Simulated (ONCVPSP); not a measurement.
## Which change was made? (U, ONCV)

ONCVPSP 4.0.1 input, shortened (lines: element, Z, core and valence counts, functional; n l f; lmax; l rc ep ncon nbas qcut; lloc lpopt rc5 dvloc0; l nproj debl; icmod fcfact rcfact), Wu-Cohen, scalar-relativistic:

```
  U 92.00   13    5  -118130      upf
    1    0    2.00
    2    0    2.00
    2    1    6.00
    3    0    2.00
    3    1    6.00
    3    2   10.00
    4    0    2.00
    4    1    6.00
    4    2   10.00
    4    3   14.00
    5    0    2.00
    5    1    6.00
    5    2   10.00
    5    3    3.00
    6    0    2.00
    6    1    6.00
    6    2    1.00
    7    0    2.00
    3
    0    2.75    0.00    4    8    5.50
    1    2.30    0.00    4    8    6.40
    2    2.90    0.00    4    8    3.40
    3    1.25    0.00    5    9    8.00
    4    5    0.95    6.00
    0    2    2.20
    1    3    2.10
    2    2    2.90
    3    3    3.00
    0    0.00    0.00
```

Cutoffs, loose and tight: the cutoffs (Ha) at which the residual kinetic energy of the hardest occupied pseudo-wave falls to 1 and 0.1 mHa per electron. They do not see the model core or the augmentation charge, which bear on the density cutoff. Test errors are all-electron minus pseudo excitation energies from the reference, over the configurations 5f3 6s2 6p6 6d1 7s1; 5f3 6s2 6p6 6d1 7s0; 5f3 6s2 6p6 6d0 7s0; 5f2 6s2 6p6 6d1 7s2; variants that change the core or the reference have their own tests. The largest error is taken over the tests solved by every variant that gives reliable tests at all, those not shown here included: 5f2 6s2 6p6 6d1 7s2; 5f3 6s2 6p6 6d1 7s0; 5f3 6s2 6p6 6d1 7s1.

The base gives: outcome: generated; cutoff, loose: 193 Ha; cutoff, tight: 219 Ha; bound ghosts: s, p, f; GHOST(+) flags above zero: d; largest test error (meV): +57.

Problem. After one change the result is: outcome: failed: ERROR pspot: first pseudo wave function has node, program will stop. Which change was it?
A. s: qcut 6.9; p: qcut 8; d: qcut 4.2; f: qcut 10
B. core [Rn], valence charge 6; reference 5f3 6d2 7s1; waves now 7s: rc 3.15 bohr, ncon 5, nbas 8, qcut 2.2 1/bohr, 2 projectors, debl 2.7 Ha; p scattering state at 0.18 Ha: rc 4.10 bohr, ncon 4, nbas 8, qcut 1.9 1/bohr, 2 projectors, debl 1 Ha; 6d: rc 3.85 bohr, ncon 4, nbas 9, qcut 3.4 1/bohr, 1 projector; 5f: rc 1.90 bohr, ncon 4, nbas 8, qcut 9.2 1/bohr, 3 projectors, debl 2 Ha; local potential polynomial inside 1.40 bohr (lpopt 5, dvloc0 0 Ha)
C. all radii scaled by about 1.24 (s 3.42, p 2.86, d 3.60, f 1.56 bohr); local potential polynomial inside 1.18 bohr (lpopt 5, dvloc0 6 Ha)
D. local potential polynomial inside 1.05 bohr (lpopt 5, dvloc0 0 Ha)

Solution. A. The others give: local potential polynomial inside 1.05 bohr (lpopt 5, dvloc0 0 Ha) → outcome: generated; cutoff, loose: 193 Ha; cutoff, tight: 219 Ha; bound ghosts: s, p; GHOST(+) flags above zero: d, f; largest test error (meV): +57 | all radii scaled by about 1.24 (s 3.42, p 2.86, d 3.60, f 1.56 bohr); local potential polynomial inside 1.18 bohr (lpopt 5, dvloc0 6 Ha) → outcome: generated; cutoff, loose: 111 Ha; cutoff, tight: 136 Ha; bound ghosts: s; GHOST(+) flags above zero: p, d, f; largest test error (meV): +87 | core [Rn], valence charge 6; reference 5f3 6d2 7s1; waves now 7s: rc 3.15 bohr, ncon 5, nbas 8, qcut 2.2 1/bohr, 2 projectors, debl 2.7 Ha; p scattering state at 0.18 Ha: rc 4.10 bohr, ncon 4, nbas 8, qcut 1.9 1/bohr, 2 projectors, debl 1 Ha; 6d: rc 3.85 bohr, ncon 4, nbas 9, qcut 3.4 1/bohr, 1 projector; 5f: rc 1.90 bohr, ncon 4, nbas 8, qcut 9.2 1/bohr, 3 projectors, debl 2 Ha; local potential polynomial inside 1.40 bohr (lpopt 5, dvloc0 0 Ha) → outcome: generated, projector energies reset by the program; cutoff, loose: 33 Ha; cutoff, tight: 37 Ha; bound ghosts: s, p; GHOST(+) flags above zero: s, p, d; largest test error (meV): +32.

Cost: 5 timed runs behind this (1 unconverged or failed) lasted 0.3 to 7.5 s of wall time each (median 6.8 s), on one thread (processor not recorded).
